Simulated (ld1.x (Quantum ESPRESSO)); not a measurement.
**Building the RRKJ potential for strontium (Sr) (BLYP, scalar-relativistic).**

Input for ld1.x (Quantum ESPRESSO) 7.5:

```
&input
   title='Sr', zed=38., rel=1, dft='BLYP', iswitch=3,
   config='[Kr] 4d0 5s2 5p0',
   nld=3, rlderiv=3.35, eminld=-5.0, emaxld=5.0, deld=0.02
 /
 &inputp
   pseudotype=2, tm=.false., lloc=2,
   nlcc=.false.,
   file_pseudopw='Sr.UPF', file_wfcaegen='ae.wfc', file_wfcncgen='nc.wfc', file_beta='beta', file_chi='chi'
 /
3
4S  1  0   2.00   0.00  2.35  2.35  0.0
4P  2  1   6.00   0.00  2.40  2.40  0.0
4D  3  2   0.00   0.00  3.10  3.10  0.0
 &test
   configts(1)='4s2 4p6 4d0 5s2 5p0'
 /
```

Command:

```bash
ld1.x < Sr.in > Sr.out
```

Resulting log (shortened: banner, matrices, multipoles, cross overlaps and the repeated all-electron block are left out):

```
Program LD1 v.7.5
     --------------------------- All-electron run ----------------------------

     Sr
     scalar relativistic calculation

     atomic number is 38.00
     dft =BLYP   lsd =0 sic =0 latt =0  beta=0.20 tr2=1.0E-14
     Exchange-correlation= BLYP
                           (   1   3   1   3   0   0   0)
     mesh =1221 r(mesh) = 100.72700 a.u. xmin = -7.00 dx = 0.01250
     1 Ry =  13.60569312 eV, c = 137.03599908

     n l     nl                  e(Ry)          e(Ha)          e(eV)
     1 0     1S 1( 2.00)     -1171.6159      -585.8080    -15940.6471
     2 0     2S 1( 2.00)      -158.6277       -79.3138     -2158.2396
     2 1     2P 1( 6.00)      -140.9687       -70.4844     -1917.9773
     3 0     3S 1( 2.00)       -24.4968       -12.2484      -333.2961
     3 1     3P 1( 6.00)       -18.8007        -9.4004      -255.7967
     4 0     4S 1( 2.00)        -2.9865        -1.4933       -40.6341
     4 1     4P 1( 6.00)        -1.6570        -0.8285       -22.5443
     3 2     3D 1(10.00)        -9.3913        -4.6957      -127.7753
     4 2     4D 1( 0.00)        -0.0825        -0.0412        -1.1220
     5 0     5S 1( 2.00)        -0.2481        -0.1241        -3.3760
     5 1     5P 1( 0.00)        -0.0821        -0.0410        -1.1166

     final scf error:  5.0E-15 reached in  32 iterations

     Etot =   -6359.956711 Ry,   -3179.978356 Ha,  -86531.619287 eV

     Ekin =    6522.363017 Ry,    3261.181509 Ha,   88741.269647 eV
     Encl =  -15315.938673 Ry,   -7657.969337 Ha, -208383.961480 eV
     Eh   =    2644.434133 Ry,    1322.217066 Ha,   35979.359297 eV
     Exc  =    -210.815188 Ry,    -105.407594 Ha,   -2868.286751 eV

     normalization and overlap integrals

     s(1S/1S) =  1.000000  <r> =   0.0392  <r2> =    0.0021  r(max) =   0.0257
     s(2S/2S) =  1.000000  <r> =   0.1725  <r2> =    0.0351  r(max) =   0.1459
     s(2P/2P) =  1.000000  <r> =   0.1504  <r2> =    0.0277  r(max) =   0.1165
     s(3S/3S) =  1.000000  <r> =   0.4923  <r2> =    0.2782  r(max) =   0.4382
     s(3P/3P) =  1.000000  <r> =   0.4987  <r2> =    0.2904  r(max) =   0.4328
     s(4S/4S) =  1.000000  <r> =   1.3561  <r2> =    2.0927  r(max) =   1.1911
     s(4P/4P) =  1.000000  <r> =   1.5703  <r2> =    2.8481  r(max) =   1.3164
     s(3D/3D) =  1.000000  <r> =   0.4985  <r2> =    0.3030  r(max) =   0.3772
     s(4D/4D) =  1.000000  <r> =   3.5645  <r2> =   16.7189  r(max) =   2.1704
     s(5S/5S) =  1.000000  <r> =   4.3089  <r2> =   21.2560  r(max) =   3.6234
     s(5P/5P) =  1.000000  <r> =   6.1193  <r2> =   43.6278  r(max) =   4.9526

     ------------------------ End of All-electron run ------------------------

     --------------------- Generating NC pseudopotential ---------------------

      Generating local pot.: lloc=2, matching radius rcloc =   3.1000

      Wfc   4S  rcut= 2.369  Estimated cut-off energy=       24.16 Ry
      This function has    0 nodes for 0 < r <    2.369

      Wfc   4P  rcut= 2.429  Estimated cut-off energy=       31.03 Ry
      This function has    0 nodes for 0 < r <    2.429

     ------------------- End of pseudopotential generation -------------------

     Computing logarithmic derivative in   3.34071
     Message from routine compute phi:
     negative determinant

      ld=  -0.158944 f2ae -0.073601 faenor  0.557632
     Message from routine run_pseudo:
     Warning: convergence not achieved
     Computing logarithmic derivative in   3.34071
     Computing the partial wave expansion
     R is outside the sphere for l=    0 j= 0.00
     R is outside the sphere for l=    1 j= 0.00
       no projector for channel:   2

     ---------------------- Testing the pseudopotential ----------------------

     Sr
     scalar relativistic calculation

     atomic number is 38.00   valence charge is 10.00
     dft =BLYP   lsd =0 sic =0 latt =0  beta=0.20 tr2=1.0E-14
     mesh =1221 r(mesh) = 100.72700 xmin = -7.00 dx = 0.01250

     n l     nl             e AE (Ry)        e PS (Ry)    De AE-PS (Ry)
     1 0     4S   1( 2.00)       -2.98655       -2.98655       -0.00000
     2 1     4P   1( 6.00)       -1.65698       -1.65698       -0.00000
     3 2     4D   1( 0.00)       -0.08247       -0.08247       -0.00000
     2 0     5S   1( 2.00)       -0.24813       -0.27494        0.02680  !
     3 1     5P   1( 0.00)       -0.08207       -0.08163       -0.00044

     eps = 5.7E-12  iter =201

     Etot =   -6359.956711 Ry,   -3179.978356 Ha,  -86531.619287 eV
     Etotps =   -62.815811 Ry,     -31.407906 Ha,    -854.652648 eV

     Ekin =      17.288547 Ry,       8.644274 Ha,     235.222670 eV
     Encl =    -122.529907 Ry,     -61.264953 Ha,   -1667.104310 eV
     Ehrt =      48.817669 Ry,      24.408835 Ha,     664.198230 eV
     Ecxc =      -8.341067 Ry,      -4.170534 Ha,    -113.486001 eV
     Epseu=       1.948946 Ry,       0.974473 Ha,      26.516763 eV

     ---------------------- End of pseudopotential test ----------------------
```

Generation and configuration tests took about 4.4 s on one core of a shared server CPU.

Transferability test of the new file with ld1.x, input:

```
&input
   title='Sr', zed=38., rel=1, dft='BLYP', iswitch=2,
   config='[Kr] 4d0 5s2 5p0'
 /
 &test
   file_pseudo='Sr.UPF', nconf=8,
   configts(1)='4s2 4p6 4d0 5s2 5p0',
   configts(2)='4s2 4p6 4d0 5s1 5p0',
   configts(3)='4s2 4p6 4d0 5s0 5p0',
   configts(4)='4s2 4p6 4d0 5s1.5 5p0',
   configts(5)='4s2 4p5 4d0 5s2 5p0',
   configts(6)='4s2 4p6 4d0.5 5s1.5 5p0',
   configts(7)='4s2 4p6 4d1 5s1 5p0',
   configts(8)='4s2 4p6 4d0 5s0 5p2'
 /
```

```bash
ld1.x < Sr.test.in > Sr.test.out
```

Pseudopotential blocks of its output, shortened (energy terms left out; the distinct warnings before each block abridged to one line each):

```
     Warning: convergence not achieved
     Warning: n=1, l=0 expected 0 nodes, found 1
     Warning: n=2, l=1 expected 0 nodes, found 1
     ---------------------- Testing the pseudopotential ----------------------

     n l     nl             e AE (Ry)        e PS (Ry)    De AE-PS (Ry)
     1 0     4S   1( 2.00)       -2.98655       -2.98655       -0.00000
     2 1     4P   1( 6.00)       -1.65698       -1.65698       -0.00000
     3 2     4D   1( 0.00)       -0.08247       -0.08247       -0.00000
     2 0     5S   1( 2.00)       -0.24813       -0.27494        0.02680  !
     3 1     5P   1( 0.00)       -0.08207       -0.08163       -0.00044

     eps = 5.4E-12  iter =201

     Etot =   -6359.956711 Ry,   -3179.978356 Ha,  -86531.619287 eV
     Etotps =   -62.815811 Ry,     -31.407906 Ha,    -854.652648 eV

     ---------------------- End of pseudopotential test ----------------------

          Warning: convergence not achieved
     ---------------------- Testing the pseudopotential ----------------------

     n l     nl             e AE (Ry)        e PS (Ry)    De AE-PS (Ry)
     1 0     4S   1( 2.00)       -3.45532       -3.48896        0.03364  !
     2 1     4P   1( 6.00)       -2.12234       -2.15324        0.03090  !
     3 2     4D   1( 0.00)       -0.49311       -0.51284        0.01973  !
     2 0     5S   1( 1.00)       -0.61512       -0.66909        0.05397  !
     3 1     5P   1( 0.00)       -0.39604       -0.40463        0.00859  !

     eps = 4.0E-11  iter =201

     Etot =   -6359.529746 Ry,   -3179.764873 Ha,  -86525.810125 eV
     Etotps =   -62.349401 Ry,     -31.174700 Ha,    -848.306810 eV
     dEtot_ae =       0.426966 Ry
     dEtot_ps =       0.466410 Ry,   Delta E=      -0.039445 Ry

     ---------------------- End of pseudopotential test ----------------------

          Warning: convergence not achieved
     ---------------------- Testing the pseudopotential ----------------------

     n l     nl             e AE (Ry)        e PS (Ry)    De AE-PS (Ry)
     1 0     4S   1( 2.00)       -4.00984       -4.09768        0.08785  !
     2 1     4P   1( 6.00)       -2.67007       -2.74966        0.07960  !
     3 2     4D   1( 0.00)       -0.97849       -1.03140        0.05291  !
     2 0     5S   1( 0.00)       -1.02274       -1.12323        0.10049  !
     3 1     5P   1( 0.00)       -0.74457       -0.77440        0.02983  !

     eps = 1.4E-10  iter =201

     Etot =   -6358.711928 Ry,   -3179.355964 Ha,  -86514.683156 eV
     Etotps =   -61.457135 Ry,     -30.728568 Ha,    -836.166925 eV
     dEtot_ae =       1.244783 Ry
     dEtot_ps =       1.358676 Ry,   Delta E=      -0.113893 Ry

     ---------------------- End of pseudopotential test ----------------------

          Warning: convergence not achieved
     ---------------------- Testing the pseudopotential ----------------------

     n l     nl             e AE (Ry)        e PS (Ry)    De AE-PS (Ry)
     1 0     4S   1( 2.00)       -3.20889       -3.22378        0.01490  !
     2 1     4P   1( 6.00)       -1.87798       -1.89181        0.01383  !
     3 2     4D   1( 0.00)       -0.27668       -0.28529        0.00861  !
     2 0     5S   1( 1.50)       -0.42468       -0.46361        0.03893  !
     3 1     5P   1( 0.00)       -0.23135       -0.23457        0.00321

     eps = 1.7E-11  iter =201

     Etot =   -6359.789167 Ry,   -3179.894583 Ha,  -86529.339729 eV
     Etotps =   -62.631919 Ry,     -31.315959 Ha,    -852.150665 eV
     dEtot_ae =       0.167544 Ry
     dEtot_ps =       0.183892 Ry,   Delta E=      -0.016348 Ry

     ---------------------- End of pseudopotential test ----------------------

          Warning: convergence not achieved
     ---------------------- Testing the pseudopotential ----------------------

     n l     nl             e AE (Ry)        e PS (Ry)    De AE-PS (Ry)
     1 0     4S   1( 2.00)       -3.86017       -3.81903       -0.04115  !
     2 1     4P   1( 5.00)       -2.48817       -2.44753       -0.04064  !
     3 2     4D   1( 0.00)       -0.71085       -0.68505       -0.02580  !
     2 0     5S   1( 2.00)       -0.72525       -0.78240        0.05715  !
     3 1     5P   1( 0.00)       -0.46895       -0.46405       -0.00490

     eps = 3.8E-11  iter =201

     Etot =   -6357.894640 Ry,   -3178.947320 Ha,  -86503.563373 eV
     Etotps =   -60.772110 Ry,     -30.386055 Ha,    -826.846685 eV
     dEtot_ae =       2.062072 Ry
     dEtot_ps =       2.043701 Ry,   Delta E=       0.018371 Ry

     ---------------------- End of pseudopotential test ----------------------

          Warning: convergence not achieved
     ---------------------- Testing the pseudopotential ----------------------

     n l     nl             e AE (Ry)        e PS (Ry)    De AE-PS (Ry)
     1 0     4S   1( 2.00)       -2.94501       -2.96271        0.01770  !
     2 1     4P   1( 6.00)       -1.61862       -1.63339        0.01477  !
     3 2     4D   1( 0.50)       -0.06598       -0.07181        0.00583  !
     2 0     5S   1( 1.50)       -0.23893       -0.26842        0.02949  !
     3 1     5P   1( 0.00)       -0.07926       -0.08103        0.00177

     eps = 3.4E-11  iter =201

     Etot =   -6359.871951 Ry,   -3179.935975 Ha,  -86530.466062 eV
     Etotps =   -62.718465 Ry,     -31.359233 Ha,    -853.328193 eV
     dEtot_ae =       0.084760 Ry
     dEtot_ps =       0.097346 Ry,   Delta E=      -0.012585 Ry

     ---------------------- End of pseudopotential test ----------------------

          Warning: convergence not achieved
     ---------------------- Testing the pseudopotential ----------------------

     n l     nl             e AE (Ry)        e PS (Ry)    De AE-PS (Ry)
     1 0     4S   1( 2.00)       -2.91857       -2.94781        0.02924  !
     2 1     4P   1( 6.00)       -1.59459       -1.61854        0.02396  !
     3 2     4D   1( 1.00)       -0.05848       -0.06684        0.00837  !
     2 0     5S   1( 1.00)       -0.23566       -0.26617        0.03050  !
     3 1     5P   1( 0.00)       -0.08026       -0.08289        0.00263

     eps = 1.4E-11  iter =201

     Etot =   -6359.784374 Ry,   -3179.892187 Ha,  -86529.274520 eV
     Etotps =   -62.619434 Ry,     -31.309717 Ha,    -851.980803 eV
     dEtot_ae =       0.172337 Ry
     dEtot_ps =       0.196377 Ry,   Delta E=      -0.024040 Ry

     ---------------------- End of pseudopotential test ----------------------

          Warning: convergence not achieved
     ---------------------- Testing the pseudopotential ----------------------

     n l     nl             e AE (Ry)        e PS (Ry)    De AE-PS (Ry)
     1 0     4S   1( 2.00)       -3.17301       -3.23811        0.06510  !
     2 1     4P   1( 6.00)       -1.83928       -1.89775        0.05846  !
     3 2     4D   1( 0.00)       -0.21241       -0.24458        0.03218  !
     2 0     5S   1( 0.00)       -0.34397       -0.40229        0.05832  !
     3 1     5P   1( 2.00)       -0.15199       -0.16486        0.01286  !

     eps = 7.3E-12  iter =201

     Etot =   -6359.597307 Ry,   -3179.798654 Ha,  -86526.729351 eV
     Etotps =   -62.384170 Ry,     -31.192085 Ha,    -848.779879 eV
     dEtot_ae =       0.359404 Ry
     dEtot_ps =       0.431641 Ry,   Delta E=      -0.072237 Ry

     ---------------------- End of pseudopotential test ----------------------
```
